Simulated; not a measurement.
Mt I, configuration [Hg] 5f14 6p5 6d7 7s2 7p1 (a chosen configuration; the ground configuration is not known).

Calculated with a radial shooting solver on a logarithmic mesh with Libxc functionals: Dirac Kohn-Sham, PBEsol, spin-unpolarised, spherical densities, point nucleus; open shells fill j = l - 1/2 first.

Energy parts (hartree):
total: -44056.1650
kinetic: 62215.6215
electron-nucleus: -121438.0118
Hartree: 15822.9916
exchange-correlation: -656.7663

Orbitals (lengths in bohr, moments of r in powers of bohr; r(max) is where P^2 peaks):
orbital,occ.,eigenvalue (hartree),<1/r>,r(max)
1s1/2,2,-6573.915,178.2,0.005606
2s1/2,2,-1318.182,47.13,0.03630
2p1/2,2,-1275.738,46.76,0.02420
2p3/2,4,-932.7723,27.82,0.03573
3s1/2,2,-350.1132,16.53,0.1043
3p1/2,2,-331.2834,16.34,0.09538
3p3/2,4,-248.8379,11.29,0.1178
3d3/2,4,-222.0006,11.20,0.08924
3d5/2,6,-207.5028,10.41,0.09478
4s1/2,2,-98.31224,7.019,0.2311
4p1/2,2,-89.52754,6.874,0.2261
4p3/2,4,-66.30067,5.155,0.2674
4d3/2,4,-53.36731,4.988,0.2534
4d5/2,6,-49.52903,4.709,0.2642
4f5/2,6,-32.51917,4.491,0.2168
4f7/2,8,-31.40328,4.387,0.2214
5s1/2,2,-24.74726,3.222,0.4624
5p1/2,2,-20.95961,3.096,0.4688
5p3/2,4,-14.45844,2.429,0.5477
5d3/2,4,-9.15327,2.222,0.5691
5d5/2,6,-8.22450,2.106,0.5919
5f5/2,6,-2.06963,1.703,0.6494
5f7/2,8,-1.88837,1.658,0.6627
6s1/2,2,-4.27923,1.402,0.9304
6p1/2,2,-2.99363,1.279,0.9858
6p3/2,3,-1.73631,0.9938,1.185
6d3/2,4,-0.36357,0.7187,1.461
6d5/2,3,-0.27325,0.6619,1.552
7s1/2,2,-0.35789,0.4973,2.213
7p1/2,1,-0.12682,0.3798,2.692
7p3/2,0,-0.04512,0.2622,3.655

The highest occupied level is 7p1/2 at -3.451 eV. Summed over all electrons, <r^2> = 87.31 bohr^2, which gives a Langevin (diamagnetic) susceptibility term of -69.1 x 10^-6 cm^3/mol.

Cost: the calculation behind this took 0.33 s of wall time on one thread (processor not recorded).
